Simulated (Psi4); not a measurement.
C3H10AlCl2N (SMILES CNC.[CH3][Al]([Cl])[Cl]), singlet, at a GFN2-xTB geometry (such geometries of metal compounds can be far from the true shape), atoms displaced at random by about 0.03 Å a coordinate; B3LYP/STO-3G, gradient (Psi4).

Psi4 was given this input:
```
memory 2 GB

molecule {
0 1
Al    0.50877663    0.32406676   -0.21232334
Cl    0.38068949    1.77757734    1.25856058
Cl    1.85258906   -1.16544998    0.11172241
C     0.23507577    0.89463769   -2.05661309
H     1.04568043    1.41385731   -2.49387386
H    -0.68992397    1.46813037   -2.30285417
H     0.15462236    0.05316524   -2.80695113
C    -1.45553260   -1.94862136   -0.59140116
N    -1.28013357   -0.78428022    0.16548993
C    -2.53328729    0.08668984    0.23249315
H    -2.29839732   -2.55755939   -0.24621867
H    -1.63397661   -1.60219943   -1.62069182
H    -0.54269692   -2.49203592   -0.56608103
H    -1.08893543   -1.05217112    1.25154293
H    -3.32395234   -0.44944172    0.61536237
H    -2.67818602    0.48080574   -0.74723193
H    -2.29024600    1.02230086    0.86234583
symmetry c1
no_reorient
no_com
}

set {
  basis sto-3g
}

gradient('b3lyp')
print_variables()
```

Output, abridged:

```
gradient() will perform analytic gradient computation.

   => Loading Basis Set <=

    Name: STO-3G
    Role: ORBITAL
    Keyword: BASIS

         ---------------------------------------------------------
                                   SCF
               by Justin Turney, Rob Parrish, Andy Simmonett
                          and Daniel G. A. Smith
                              RKS Reference
         ---------------------------------------------------------

  ==> Geometry <==

    Molecular point group: c1
    Full point group: C1

    Geometry (in Angstrom), charge = 0, multiplicity = 1:

       Center              X                  Y                   Z               Mass
    ------------   -----------------  -----------------  -----------------  -----------------
         AL           0.508776630000     0.324066760000    -0.212323340000    26.981538530000
         CL           0.380689490000     1.777577340000     1.258560580000    34.968852682000
         CL           1.852589060000    -1.165449980000     0.111722410000    34.968852682000
         C            0.235075770000     0.894637690000    -2.056613090000    12.000000000000
         H            1.045680430000     1.413857310000    -2.493873860000     1.007825032230
         H           -0.689923970000     1.468130370000    -2.302854170000     1.007825032230
         H            0.154622360000     0.053165240000    -2.806951130000     1.007825032230
         C           -1.455532600000    -1.948621360000    -0.591401160000    12.000000000000
         N           -1.280133570000    -0.784280220000     0.165489930000    14.003074004430
         C           -2.533287290000     0.086689840000     0.232493150000    12.000000000000
         H           -2.298397320000    -2.557559390000    -0.246218670000     1.007825032230
         H           -1.633976610000    -1.602199430000    -1.620691820000     1.007825032230
         H           -0.542696920000    -2.492035920000    -0.566081030000     1.007825032230
         H           -1.088935430000    -1.052171120000     1.251542930000     1.007825032230
         H           -3.323952340000    -0.449441720000     0.615362370000     1.007825032230
         H           -2.678186020000     0.480805740000    -0.747231930000     1.007825032230
         H           -2.290246000000     1.022300860000     0.862345830000     1.007825032230

  Running in c1 symmetry.

  Rotational constants: A =      0.04464  B =      0.04073  C =      0.02979 [cm^-1]
[...]
  @DF-RKS Final Energy: -1323.04359306917149
    Total Energy =                      -1323.0435930691714930
[...]

   => Exchange Functionals <=

    0.0800   Slater exchange
    0.7200         Becke 88

   => Exact (HF) Exchange <=

    0.2000               HF

   => Correlation Functionals <=

    0.1900   Vosko, Wilk & Nusair (VWN5_RPA)
    0.8100   Lee, Yang & Parr

   => LibXC Density Thresholds  <==

    XC_HYB_GGA_XC_B3LYP:  1.00E-15

   => Molecular Quadrature <=

    Radial Scheme          =       TREUTLER
    Pruning Scheme         =           NONE
    Nuclear Scheme         =       TREUTLER

    Blocking Scheme        =         OCTREE
    BS radius alpha        =              1
    Pruning alpha          =              1
    Radial Points          =             75
    Spherical Points       =            302
    Total Points           =         353241
    Total Blocks           =           2621
    Max Points             =            256
    Max Functions          =             51
    Weights Tolerance      =       1.00E-15

  -Total Gradient:
     Atom            X                  Y                   Z
    ------   -----------------  -----------------  -----------------
       1        0.048930327515    -0.007620575181     0.039201644964
       2        0.002435547296    -0.008783972148    -0.011720430272
       3       -0.022317968397     0.024935647855    -0.006655993859
       4        0.034291002672     0.037047832602     0.016502622759
       5       -0.028578703602    -0.028792226852     0.003535543473
       6       -0.011492836073    -0.001171611073    -0.014172883044
       7        0.000098897621    -0.002164324462    -0.023715956581
       8        0.032559065663     0.046937602232     0.055691908049
       9       -0.048884019784    -0.093966261453    -0.124809179505
      10       -0.076991900402    -0.065135349941    -0.012020130131
      11        0.004981678056     0.007673280151     0.000210324828
      12        0.003135946566     0.008678916964     0.006312648463
      13       -0.028407636239     0.024853447364     0.000856327109
      14        0.010312167969    -0.005460233742     0.051903807167
      15        0.057484096576     0.033386830455    -0.022447086801
      16        0.015454195525    -0.003256544839     0.031610274348
      17        0.006864575350     0.032799830268     0.010187406100

  Variable Map:
  ----------------------------------------------------------------------------
[...]
  Array Variable Map:
  ----------------------------------------------------------------------------
[...]
[...]
```
